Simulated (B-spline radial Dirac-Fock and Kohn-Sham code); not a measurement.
## X-ray scattering factor of Bh⁷⁵⁺

System: Bh⁷⁵⁺, configuration 1s2 2s2 2p6 3s2 3p6 3d10 4s2 4p2 (predicted ground configuration).

The computed values come from a radial finite-basis atomic code: Dirac-Fock densities. f₀ is the Fourier transform of the spherical electron density, S the Waller-Hartree incoherent function, and s = sin θ/λ.

```
s (Å⁻¹)      f₀       S
      0  32.000   0.000
   0.05  31.990   0.011
    0.1  31.960   0.043
   0.15  31.910   0.096
    0.2  31.841   0.170
   0.25  31.752   0.264
    0.3  31.645   0.377
   0.35  31.518   0.510
    0.4  31.373   0.661
   0.45  31.211   0.828
    0.5  31.031   1.012
    0.6  30.622   1.423
    0.7  30.152   1.884
    0.8  29.627   2.387
    0.9  29.053   2.920
      1  28.436   3.476
    1.1  27.785   4.046
    1.2  27.104   4.623
    1.4  25.682   5.776
    1.6  24.221   6.900
    1.8  22.761   7.978
      2  21.335   9.004
    2.5  18.050  11.349
      3  15.258  13.414
    3.5  12.939  15.233
      4  11.025  16.844
      5   8.213  19.608
      6   6.503  21.891
```

f₀ starts at the number of electrons, 32, and has fallen to half at s ≈ 2.87 Å⁻¹. The sum of ⟨r²⟩ over the electrons is 0.5414 bohr².
